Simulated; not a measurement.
Reaction (formal exchange of groups at the Si–C bond): `[AlH2][O]C[SiH3]` + `[O]1[AlH][SiH2]1` → `[SiH3][Al]1[O][SiH2]1` + `C[O][AlH2]`

Calculated with an electronic-structure code (gas phase, PBE0-D4/def2-TZVP geometries, no zero-point term in ΔE). CCSD(T)/CBS adds triple-zeta CCSD(T) − MP2 to the extrapolated MP2 energy (def2 sets, frozen cores). Functionals use def2-TZVPP. Each species was taken in one conformer, which may not be the lowest.

```tsv
species	BLYP energy (Eh)
`[AlH2][O]C[SiH3]`	-649.49917
`[O]1[AlH][SiH2]1`	-609.01061
`[SiH3][Al]1[O][SiH2]1`	-899.71290
`C[O][AlH2]`	-358.81137
```

Problem. Work out ΔE.

Solution. ΔE = (-899.71290) + (-358.81137) − (-649.49917) − (-609.01061) = -0.01449 Eh = -9.1 kcal/mol. CCSD(T)/CBS gives -7.8 kcal/mol.

Largest T1 diagnostic among the species: 0.016.

From BLYP to BHLYP (50 % exact exchange), in def2-TZVPP and without D4, ΔE moves by +1.2 kcal/mol. The D4 term adds +1.0 kcal/mol with B3LYP and +0.5 kcal/mol with PBE0; it sums over pairs of atoms, weighted by their polarisabilities, and B3LYP, whose exchange is more repulsive, gets the larger term. At CCSD(T), def2-SVP lies −0.8 kcal/mol from the extrapolated value and def2-TZVPP −0.5 kcal/mol.

B3LYP here is the variant with VWN-RPA as its local correlation; programs differ in this.

Wall-clock times of runs on species here (6 to 11 atoms): CCSD(T)/def2-SVP single point (4 runs), 0.55 to 4.6 s each; PBE0-D4/def2-TZVP vibrational analysis (4 runs), 27 s to 3.6 min each. They ran on 2 to 4 threads of Arm Neoverse V1 or Arm Neoverse V2. The hosts were shared with other jobs. The program was a development build.
